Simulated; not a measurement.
Relative energies of C3H9BO isomers

3 of its isomers, all singlets with charge 0: A = `CCB(C)O`; B = `[BH3-][O+]=C(C)C`; C = `BOC(C)C`.

Shapes, held fixed at every level: PBE0-D4/def2-TZVP. Flexible molecules stand in one conformer, not always the lowest. Programs: an electronic-structure code.

Electronic energies in kJ/mol, without zero-point or thermal terms.

**Question.** From chemical knowledge, estimate the order of stability.

**Answer.** A < C < B in rising energy, over a span of 256 kJ/mol, by CCSD(T)/CBS estimate. All levels agree on that. The B − A difference spans +229.8 to +255.8 kJ/mol over the levels. The CBS estimate extrapolates MP2 from def2-TZVPP and def2-QZVPP and adds CCSD(T) − MP2 in the triple-zeta set, cores frozen.

| level | kind | B − A | C − A |
| --- | --- | --- | --- |
| SPW92/def2-TZVPP | LDA | +229.8 | +117.1 |
| PBE-D4/def2-TZVPP | GGA | +231.1 | +115.4 |
| r2SCAN0-D4/def2-TZVPP | global hybrid | +253.4 | +118.5 |
| wB97X-V/def2-TZVPP | range-separated hybrid | +244.9 | +107.0 |
| B2PLYP/def2-TZVPP | double hybrid | +245.8 | +108.6 |
| CCSD(T)/def2-TZVPP | coupled cluster or CI | +249.4 | +109.0 |
| CCSD(T)/CBS estimate | coupled cluster or CI | +255.8 | +111.3 |

Time and hardware: 21 of the runs behind this (inputs of 14 atoms) took 1.6 s to 8.9 min of wall time each (median 8 s), on 4 threads of Arm Neoverse V2 or Intel Xeon at 2.5 GHz (where recorded). Some hosts were shared with other jobs. The program was a development build.
